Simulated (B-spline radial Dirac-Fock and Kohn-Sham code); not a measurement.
**Magnetic form factor of the 4f shell of Cm³⁹⁺**

System: the Cm³⁹⁺ ion, [Kr] 4d10 4f11.

Input file task.json (cfg lists n, l and occupation; rrms is the nuclear radius in fm):

```json
{"items": [{
  "Z": 96,
  "q": 39,
  "cfg": [[1, 0, 2], [2, 0, 2], [2, 1, 6], [3, 0, 2], [3, 1, 6], [3, 2, 10], [4, 0, 2], [4, 1, 6], [4, 2, 10], [4, 3, 11]],
  "A": 247,
  "rrms": 5.8153,
  "do": ["scatter"],
  "s": [0.0, 0.05, 0.06, 0.08, 0.09, 0.11, 0.14, 0.17, 0.2, 0.25, 0.3, 0.36, 0.44, 0.54, 0.65, 0.79, 0.97, 1.18, 1.43, 1.74, 2.11, 2.57, 3.13],
  "pz": [0, 0.1, 0.15, 0.21, 0.31, 0.46, 0.67, 0.98, 1.4, 2.1, 3.1, 4.5, 6.5, 9.5, 14.0, 20.0, 30.0, 44.0, 64.0, 93.0, 140.0],
  "hv_scatter": [1000, 2000, 5000, 10000, 20000, 30000, 100000, 200000]
}]}
```

Launch: `python xray_run.py task.json out`

Model: Dirac-Fock densities. Program: a radial B-spline solver. ⟨j_K⟩ is the integral of the 4f radial density with the spherical Bessel function j_K(4πsr), s = sin θ/λ.

Hund's rules give S = 3/2, L = 6, J = 15/2 for 4f11, so g = 1.200, and the dipole approximation is F = ⟨j0⟩ + C₂⟨j2⟩ with C₂ = (2 − g)/g = 0.667.

| s (Å⁻¹) | ⟨j0⟩ | ⟨j2⟩ | ⟨j4⟩ | ⟨j6⟩ | F (dipole) |
| --- | --- | --- | --- | --- | --- |
| 0 | 1.0000 | 0.0000 | 0.0000 | 0.0000 | 1.0000 |
| 0.05 | 0.9981 | 0.0008 | 0.0000 | 0.0000 | 0.9986 |
| 0.06 | 0.9972 | 0.0011 | 0.0000 | 0.0000 | 0.9979 |
| 0.08 | 0.9950 | 0.0020 | 0.0000 | 0.0000 | 0.9963 |
| 0.09 | 0.9937 | 0.0025 | 0.0000 | 0.0000 | 0.9954 |
| 0.11 | 0.9906 | 0.0037 | 0.0000 | 0.0000 | 0.9931 |
| 0.14 | 0.9848 | 0.0060 | 0.0000 | 0.0000 | 0.9889 |
| 0.17 | 0.9777 | 0.0089 | 0.0000 | 0.0000 | 0.9836 |
| 0.2 | 0.9693 | 0.0122 | 0.0001 | 0.0000 | 0.9774 |
| 0.25 | 0.9524 | 0.0188 | 0.0001 | 0.0000 | 0.9650 |
| 0.3 | 0.9322 | 0.0267 | 0.0003 | 0.0000 | 0.9500 |
| 0.36 | 0.9038 | 0.0377 | 0.0006 | 0.0000 | 0.9289 |
| 0.44 | 0.8597 | 0.0544 | 0.0013 | 0.0000 | 0.8959 |
| 0.54 | 0.7961 | 0.0777 | 0.0028 | 0.0001 | 0.8479 |
| 0.65 | 0.7182 | 0.1051 | 0.0054 | 0.0002 | 0.7882 |
| 0.79 | 0.6121 | 0.1398 | 0.0107 | 0.0005 | 0.7053 |
| 0.97 | 0.4744 | 0.1793 | 0.0210 | 0.0015 | 0.5939 |
| 1.18 | 0.3259 | 0.2121 | 0.0372 | 0.0040 | 0.4674 |
| 1.43 | 0.1816 | 0.2284 | 0.0600 | 0.0095 | 0.3339 |

Radial moments of the shell: ⟨r²⟩ = 0.1058, ⟨r⁴⟩ = 0.01822, ⟨r⁶⟩ = 0.004671 in powers of bohr.

Values without a named source are computed, but for edge energies of neutral atoms, which are taken from tables.
